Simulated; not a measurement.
Values are calculated unless marked as measured or tabulated.
Dispersion coefficients C6 (hartree bohr^6) between ground-configuration atoms and ions, from the Casimir-Polder integral (3/pi) of alpha_A(iw) alpha_B(iw). Level of theory: scalar-relativistic Kohn-Sham, LDA (Slater exchange, VWN5 correlation), spin-polarised, spherical densities, finite nucleus; open shells are filled with parallel spins first (spin-orbit coupling, left out, can overturn this in heavy ions); Fermi nuclear charge, rms radius of each element as measured or else 0.836 A^(1/3) + 0.57 fm (a radial shooting solver on a logarithmic mesh with Libxc functionals). Response by self-consistent Sternheimer equations with the Hartree and adiabatic LDA kernel, the relativistic mass of each level held fixed and spin-orbit coupling left out. For heavy and open-shell atoms this level of theory can miss by tens of per cent.

C6      Ge+      V    Cf+     Th   Eu3+     Sn
Ge+   103.7
V     276.3  866.2
Cf+   208.9  598.5  437.9
Th    481.3   1489   1038   2565
Eu3+  53.06  120.2  103.7  214.3  34.38
Sn    251.9  732.5  526.9   1266  118.5  640.9

Static polarisabilities (bohr^3): Ge+ ([Ar] 3d10 4s2 4p1) 18.18, V ([Ar] 3d3 4s2) 82.80, Cf+ ([Rn] 5f10 7s1) 49.05, Th ([Rn] 6d2 7s2) 142.9, Eu3+ ([Xe] 4f6) 6.058, Sn ([Kr] 4d10 5s2 5p2) 59.33. The combination rule 2 Ca Cb / ((alpha_b/alpha_a) Ca + (alpha_a/alpha_b) Cb) gives 466.2 for Ge+-Th, against 481.3 from the integral.

Time and hardware: 6 timed runs behind this took 1.4 to 4.6 s of wall time each (median 2.7 s), on one thread (processor not recorded).
